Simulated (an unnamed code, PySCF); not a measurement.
Positional isomers: quinoline boryl+boryl. All species are isolated molecules in the gas phase. One relaxed conformer stands for each flexible species; it need not be the lowest. Strings in code marks are SMILES.

Quantity: electronic energy of isomers of C9H9B2N relative to `Bc1ccc2ncc(B)cc2c1`, in kcal/mol. The restricted reference of `Bc1cc(B)c2ccccc2n1`, `Bc1cc(B)c2cccnc2c1`, `Bc1cc(B)c2ncccc2c1`, `Bc1ccc(B)c2ncccc12`, `Bc1ccc2c(B)cccc2n1`, `Bc1ccc2c(B)ccnc2c1`, `Bc1ccc2ccc(B)nc2c1`, `Bc1ccc2cccc(B)c2n1`, `Bc1ccc2nc(B)ccc2c1`, `Bc1ccc2ncc(B)cc2c1` and `Bc1ccc2nccc(B)c2c1` is unstable towards unrestricted orbitals.

Level 1: frozen-core CCSD(T)/cc-pVDZ // PBE-D3(BJ)/def2-SVP (unnamed code)
Level 2: PBE-D3(BJ)/def2-TZVP // PBE-D3(BJ)/def2-SVP (PySCF)
Level 3: M06-2X/6-31G* // PBE-D3(BJ)/def2-SVP (PySCF)
Level 4: SVWN5/6-31G* // PBE-D3(BJ)/def2-SVP (PySCF)

```tsv
species	level 2	level 3	level 4
`Bc1ccc2nc(B)ccc2c1`	5.31	5.51	5.89
`Bc1cc(B)c2ncccc2c1`	2.60	1.80	1.99
`Bc1ccc2cccc(B)c2n1`	6.93	6.45	6.84
`Bc1ccc2nccc(B)c2c1`	3.60	3.65	3.20
`Bc1cc(B)c2cccnc2c1`	1.52	1.40	0.76
`Bc1ccc2c(B)cccc2n1`	4.97	5.30	4.76
`Bc1ccc(B)c2ncccc12`	4.49	3.97	3.34
`Bc1ccc2c(B)ccnc2c1`	3.74	3.76	3.25
`Bc1cc(B)c2ccccc2n1`	7.17	7.42	7.28
`Bc1ccc2ccc(B)nc2c1`	5.25	5.41	5.74
```

What does level 1 give for each?


- `Bc1ccc2nc(B)ccc2c1`: 4.86
- `Bc1cc(B)c2ncccc2c1`: 1.88
- `Bc1ccc2cccc(B)c2n1`: 5.94
- `Bc1ccc2nccc(B)c2c1`: 3.41
- `Bc1cc(B)c2cccnc2c1`: 1.41
- `Bc1ccc2c(B)cccc2n1`: 4.91
- `Bc1ccc(B)c2ncccc12`: 4.05
- `Bc1ccc2c(B)ccnc2c1`: 3.56
- `Bc1cc(B)c2ccccc2n1`: 6.92
- `Bc1ccc2ccc(B)nc2c1`: 4.78
